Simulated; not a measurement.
`C[N]=[V]([F])([Cl])[O]C`. Charge 0, multiplicity 1.

Cartesian coordinates in Å:
```
C -1.104 -1.562 1.106
N -0.886 -0.297 0.516
V -0.747 1.183 -0.074
F -2.099 1.485 -1.134
Cl -0.720 2.511 1.649
O 0.754 1.270 -0.935
C 1.851 0.438 -1.182
H -0.280 -2.244 0.875
H -2.037 -2.000 0.737
H -1.172 -1.455 2.194
H 2.015 0.369 -2.261
H 1.684 -0.565 -0.777
H 2.742 0.869 -0.716
```

Task: What are the harmonic wavenumbers in cm⁻¹ at PBE0-D4/def2-TZVP (finite differences of forces, unscaled)? (Estimate.)

Result: the program gave: 65, 67, 83, 86, 92, 147, 164, 232, 254, 347, 406, 479, 657, 724, 762, 1076, 1086, 1155, 1166, 1181, 1378, 1438, 1455, 1459, 1463, 1478, 1483, 3017, 3027, 3092, 3095, 3107, 3110.

Task: Is this a minimum?

Result: Yes, all 33 modes are real.

Task: Give the ideal-gas thermochemistry at 298.15 K and 1 bar (rigid rotor, harmonic oscillator; point group C1, symmetry number 1).

Result: Zero-point energy 232.3 kJ/mol; H(298) − E = 262.0 kJ/mol; entropy 431.6 J/(mol·K), of which translation 172.6, rotation 122.6, vibration 136.4; G(298) − E = 133.3 kJ/mol. Modes under 100 cm⁻¹ are hindered rotations or soft bends, so the harmonic entropy is rough.

Wall-clock times of runs on this molecule (13 atoms): PBE0-D4/def2-TZVP relaxation, 43 s; PBE0-D4/def2-TZVP vibrational analysis, 2.3 min. They ran on one NVIDIA H100 GPU, with 2 threads (processor not recorded). Some GPUs were shared, and the program was a development build.
